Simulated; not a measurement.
Reactions of `C[CH](O)[SnH3]`.

Gas-phase electronic energies from the program, PBE0-D4/def2-TZVP geometries. CCSD(T)/CBS adds triple-zeta CCSD(T) − MP2 to the extrapolated MP2 energy (def2 sets, frozen cores). This one scheme is used for every species, atoms too. DFT in def2-TZVPP. No spin–orbit coupling; open shells (•) take unrestricted orbitals. Spin–orbit coupling would lower the free atoms: a little for C, O; strongly for Sn. def2 core potentials past Kr. For Br, Ge, Sn outer-core shells are correlated without core-valence functions, so the limit isn't a true one: a few kJ/mol of doubt a bond, and 10 to 20 or more in all where bonds break to atoms. Scalar relativity is left out up to krypton. One conformer a species, not always the lowest.

```
                                                                                   reaction  ωB97X-V (eV)  CCSD/CBS(def2) (eV)  CCSD(T)/CBS(def2) (eV)
                                                  `C[CH](O)[SnH3]` → 2 C• + 8 H• + O• + Sn•         41.30                40.78                   41.33
                                           `C[CH](O)[SnH3]` + HCl → `C[CH](Cl)[SnH3]` + H₂O         -0.30                -0.38                   -0.40
                             `C[CH](O)[SnH3]` + `N[SiH](O)F` → `N[SiH](F)[O][SnH3]` + `CCO`         -0.81                -0.80                   -0.78
                           `C[CH](O)[SnH3]` + `OC[SiH2]O` → `O[SiH2][CH2][SnH3]` + `CC(O)O`         -1.14                -1.17                   -1.18
                 `C[CH](O)[SnH3]` + `Cl[Si](Cl)(Cl)Cl` → `Cl[Si](Cl)(Cl)[SnH3]` + `CC(O)Cl`          0.61                 0.66                    0.65
                                                           `C[CH](O)[SnH3]` → `CC[O][SnH3]`         -0.56                -0.55                   -0.54
                        `C[CH](O)[SnH3]` + `[OH][Sn][Br]` → `C[O][Sn][Br]` + `O[CH2][SnH3]`          0.54                 0.60                    0.60
                                         `C[CH](O)[SnH3]` + `NC=O` → `CC(O)NC=O` + `[SnH4]`         -0.09                 0.02                    0.02
                                               `C[CH](O)[SnH3]` + H₂ → `O[CH2][SnH3]` + CH₄         -0.59                -0.61                   -0.57
`C[CH](O)[SnH3]` + `[CH3][GeH]([CH3])[Br]` → `[CH3][Ge]([CH3])([CH3])[Br]` + `O[CH2][SnH3]`         -0.27                -0.29                   -0.30
```

Largest T1 diagnostic: 0.016, for `NC=O`.

Wall times of runs on species here (2 to 14 atoms): PBE0-D4/def2-TZVPP single point (24 runs), 0.05 to 12 s each on 2 to 4 threads, plus one NVIDIA H100 GPU for one of the runs; wB97X-V/def2-TZVPP single point (24 runs), 0.15 to 21 s each on 2 to 4 threads, plus one NVIDIA H100 GPU for one of the runs; CCSD(T)/def2-TZVPP single point (24 runs), 0.1 s to 5.8 min each on 2 to 4 threads, plus one NVIDIA H100 GPU for 4 of the runs; PBE0-D4/def2-TZVP vibrational analysis (18 runs), 0.15 s to 6.9 min each on 2 to 4 threads, plus one NVIDIA H100 GPU for one of the runs. They ran on various AMD EPYC, Arm Neoverse and Intel Xeon processors (where recorded). Some hosts and some GPUs were shared, so the times are rough. The program was a development build.
